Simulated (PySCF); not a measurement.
**Worked example: oscillator strength and radiative lifetime**

B(H)2(OH)(NH3) (BH6NO), SMILES BO.N (of its parts, which are bonded in the computed structure), neutral, multiplicity 1.

Geometry: PBE0-D3(BJ)/def2-TZVP.

TDDFT-CAM-B3LYP/def2-SVPD (PySCF) puts the first singlet state with f over 0.02 at 6.84 eV (vertical), with the transition dipole (0.165, -0.089, -0.531) in atomic units.

Problem. Find the oscillator strength, the wavelength and the radiative lifetime that this transition would have in vacuum if emission retraced absorption.

Solution. 
|μ|² = 0.3171 au, so |μ| = 1.43 D. ΔE = 6.84/27.211 = 0.2514 hartree. f = (2/3) ΔE |μ|² = 0.053 (the program prints 0.053).
λ = 1239.84/6.84 = 181 nm; ν = 55168 cm⁻¹.
Einstein's coefficient A = 0.6670 ν² f s⁻¹ (ν in cm⁻¹) = 1.1e8 s⁻¹, so τ = 1/A = 9.3 ns. This state is S2; the lower singlet has f = 0.019. The figure is the radiative limit of this one transition; relaxation, internal conversion, crossing to triplets and a medium change what is measured.
